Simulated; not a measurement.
Wavefunction ladder for `[CH3][Al]([NH2])[AlH2]`

```xyz
11

C    -1.261    1.471    0.129
Al   -0.117   -0.106   -0.064
N    -0.862   -1.587   -0.704
Al    2.409   -0.296    0.523
H    -1.265    1.833    1.162
H    -2.298    1.276   -0.160
H    -0.894    2.299   -0.487
H    -1.827   -1.689   -0.976
H    -0.370   -2.454   -0.853
H     3.237    0.873    1.230
H     3.248   -1.618    0.201
```

Charge 0, multiplicity 1. All single points use the PBE0-D4/def2-TZVP geometry. It is one conformer, not always the lowest. Frozen core, restricted reference, the Gaussian-basis code of the program. CBS rows extrapolate triple and quadruple zeta; past MP2 they add the triple-zeta difference.

```
     basis     HF (Eh)  MP2 corr.  CCSD corr.       (T)  CCSD(T) total
  def2-SVP           ?   -0.44462           ?  -0.01299              ?
def2-TZVPP  -580.30988          ?    -0.60249  -0.02159              ?
def2-QZVPP  -580.32902          ?           –         –              –
 CBS(def2)  -580.33166   -0.61995    -0.66926     as TZ     -581.02251
```

Fill in the withheld values. (Estimate.)

The program gave: def2-SVP HF (Eh): -580.02534; def2-SVP CCSD corr.: -0.49842; def2-SVP CCSD(T) total: -580.53675; def2-TZVPP MP2 corr.: -0.55318; def2-TZVPP CCSD(T) total: -580.93396; def2-QZVPP MP2 corr.: -0.59154.

Wall times of runs on this molecule (11 atoms): PBE0-D4/def2-SVP single point, 1.2 s; CCSD(T)/def2-SVP single point, 3.2 s; PBE0-D4/def2-QZVPP single point, 11 s; MP2/def2-QZVPP single point, 25 s; PBE0-D4/def2-TZVP vibrational analysis, 2.6 min; CCSD(T)/def2-TZVPP single point, 6.6 min. They ran on 2 threads of Arm Neoverse V2. The hosts were shared, and the program was a development build.
